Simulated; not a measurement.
Values are calculated unless marked as measured or tabulated.
Rg, configuration [Rn] 5f14 6d9 7s1 7p1 (a chosen configuration; the ground configuration is not known).

Code: a radial shooting solver on a logarithmic mesh with Libxc functionals. Model: scalar-relativistic Kohn-Sham, OLYP, spin-polarised, spherical densities, finite nucleus; open shells are filled with parallel spins first (spin-orbit coupling, left out, can overturn this in heavy ions); Fermi nuclear charge, rms radius 6.05 fm (estimated from 0.836 A^(1/3) + 0.57 fm).

Energy parts (eV):
total: -1246123.24
kinetic: 1635846.84
electron-nucleus: -3308815.74
Hartree: 445472.07
exchange-correlation: -18626.41

Orbitals (lengths in bohr, moments of r in powers of bohr; r(90%) holds 90 % of the orbital's charge):
orbital,occ.,eigenvalue (eV),r(90%)
1s up,1,-187459.4,0.0190
1s down,1,-187459.4,0.0190
2s up,1,-38000.74,0.0663
2s down,1,-38000.70,0.0663
2p up,3,-28748.69,0.0692
2p down,3,-28748.64,0.0692
3s up,1,-10157.70,0.161
3s down,1,-10157.67,0.161
3p up,3,-7685.640,0.178
3p down,3,-7685.612,0.178
3d up,5,-6154.701,0.169
3d down,5,-6154.665,0.169
4s up,1,-2882.680,0.333
4s down,1,-2882.636,0.333
4p up,3,-2082.191,0.376
4p down,3,-2082.147,0.376
4d up,5,-1499.471,0.397
4d down,5,-1499.421,0.397
4f up,7,-953.9940,0.389
4f down,7,-953.9458,0.389
5s up,1,-738.0976,0.648
5s down,1,-738.0044,0.648
5p up,3,-472.2753,0.754
5p down,3,-472.1890,0.754
5d up,5,-261.1424,0.867
5d down,5,-261.0484,0.867
5f up,7,-67.7829,1.10
5f down,7,-67.6334,1.10
6s up,1,-130.4092,1.34
6s down,1,-130.1384,1.34
6p up,3,-60.4486,1.71
6p down,3,-59.9275,1.70
6d up,5,-10.0441,2.71
6d down,4,-8.9014,2.69
7s up,1,-11.1487,3.57
7s down,0,-9.6037,3.73
7p up,1,-2.0303,6.68

The highest occupied level is 7p up at -2.030 eV. The configuration is held as typed, so some empty levels lie below it. The density falls to 0.001 e/bohr^3 at r = 4.66 bohr.

The run behind this took 0.43 s on one thread (processor not recorded).
